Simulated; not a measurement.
Coupled-cluster diagnostics for the cluster Co₂S₂.

Geometry of the singlet (r2SCAN-D4/def2-SVP):

| atom | x (Å) | y (Å) | z (Å) |
| --- | --- | --- | --- |
| Co1 | 1.068 | 0.206 | 0.257 |
| Co2 | -1.068 | -0.206 | -0.257 |
| S3 | -0.480 | 0.573 | 1.537 |
| S4 | 0.480 | -0.573 | -1.537 |

Correlated methods freeze 20 core orbitals; core or outer-core shells of Co are correlated, in sets that lack core-valence functions. At PBE0-D4/def2-TZVP a quintet of charge 0 lies 3.00 eV below the restricted singlet, each at its own geometry. The structure comes from a short search, and lower isomers may exist.

**Question.** Estimate the CCSD(T) correlation energy, the shares of MP2 and (T), T1 and the reference's ⟨S²⟩ for: charge 0, singlet, own geometry in def2-TZVPP; and the rough time on 4 threads of AMD EPYC 7R43 on a shared host.

**Answer.** 
```tsv
state	basis	correlation (eV)	MP2 share (%)	(T) share (%)	T1	⟨S²⟩ (pure)	wall time	remarks
charge 0, singlet, own geometry	def2-TZVPP	-54.218	97.2	9.6	0.151	0.00 (0.00)	7.7 min	flagged by the program, large T1, restricted SCF unstable
```
Customary marks for T1 are 0.02 (closed shells), 0.045 (open shells) and about 0.05 (3d metals). T1 exceeds 0.02 in 1 of 1 rows and 0.045 in 1; the higher it lies, the less the single-reference result can be trusted.
